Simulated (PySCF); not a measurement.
Compound: C5H5B.
Bonds: B1–C2, C2–C3 (triple), C3–C4, C4–C5 (triple), C5–C6. Hydrogens: H7, H8 on B1; H9, H10, H11 on C6.

Theory: PySCF 2.14.0, PBE0-D3(BJ)/def2-SVP geometry optimisation, gas phase.

(1) Give the optimised bond lengths and angles.

Results:

(1) 
| bond | length (Å) |
| --- | --- |
| B1–C2 | 1.497 |
| C2≡C3 | 1.233 |
| C3–C4 | 1.362 |
| C4≡C5 | 1.221 |
| C5–C6 | 1.447 |
| B1–H7, B1–H8 | 1.208 |
| C6–H9, C6–H10, C6–H11 | 1.102 |

Bonds in one row agree within 0.01 Å and their mean is given. A selection of angles:
| angle | degrees |
| --- | --- |
| C2–B1–H7 | 120.1 |
| H7–B1–H8 | 119.8 |
| B1–C2–C3 | 180.0 |
| C2–C3–C4 | 179.9 |
| C3–C4–C5 | 180.0 |
| C4–C5–C6 | 179.7 |
| C5–C6–H9 | 110.4 |
| C5–C6–H10 | 110.8 |
| H9–C6–H10 | 107.6 |

B1 (three-coordinate boron) is planar (angles 120.1°, 120.1° and 119.8°, sum 360.0°, 0.00 Å off the plane of its three neighbours). The 6 heavy atoms lie on one line within 0.05 Å. The 4 C–C bonds span 1.221 Å (C4≡C5, drawn triple) to 1.447 Å (C5–C6, drawn single), a spread of 0.226 Å.

Point group: near Cs, missed by 0.21 Å at most; the miss may be what the optimiser left on a soft mode. No PBE0-D3(BJ)/def2-SVP frequencies stand behind this structure, so it isn't proved a minimum.

Timing: the PBE0-D3(BJ)/def2-SVP geometry optimisation behind this (11 atoms in its input) took 27 s (wall time) on one thread of Arm Neoverse V1, with a peak memory of 0.43 GiB. The host was shared with other jobs.
